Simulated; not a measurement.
Program: an electronic-structure code.

input.yaml

```yaml
crystal:
  periodic: [false, false, false]
  atoms:
    - { symbol: Ga, position_ang: [0.424472, 0.0, 0.245094] }
    - { symbol: H, position_ang: [0.312255, 0.0, 1.801225] }
    - { symbol: H, position_ang: [1.716062, 0.0, -0.630082] }
    - { symbol: Cl, position_ang: [-1.454389, 0.0, -0.839738] }
basis:
  gaussian: { orbitals: def2-SVP }
hamiltonian:
  xc: hf
neb:
  order_check: false
  images: 5
  f_tol: 0.05
  max_iterations: 8
  final_atoms:
    - { symbol: Ga, position_ang: [-1.69344101, 0.0, -0.97791504] }
    - { symbol: H, position_ang: [2.97060473, 0.0, 2.14653407] }
    - { symbol: H, position_ang: [3.34401365, 0.0, 1.49963364] }
    - { symbol: Cl, position_ang: [-3.62277737, 0.0, -2.09175367] }
  initial_path: idpp
  relax_end_points: true
```

Launched with:

```bash
$ dft run input.yaml --threads 1 --pin off --max-ram 2048MiB --backend cpu --events-out ev --progress --plain --runs-dir out
```

What does the program answer?

The program refused the input.

```
Error: invalid value for `basis.gaussian`: such a run doesn't read neb.relax_end_points; remove what it names
```

Run time: the run behind this (4 atoms in its input) lasted 0.03 s of wall time on one thread of Arm Neoverse N1. The host was shared, so the time is rough. The program was a development build.
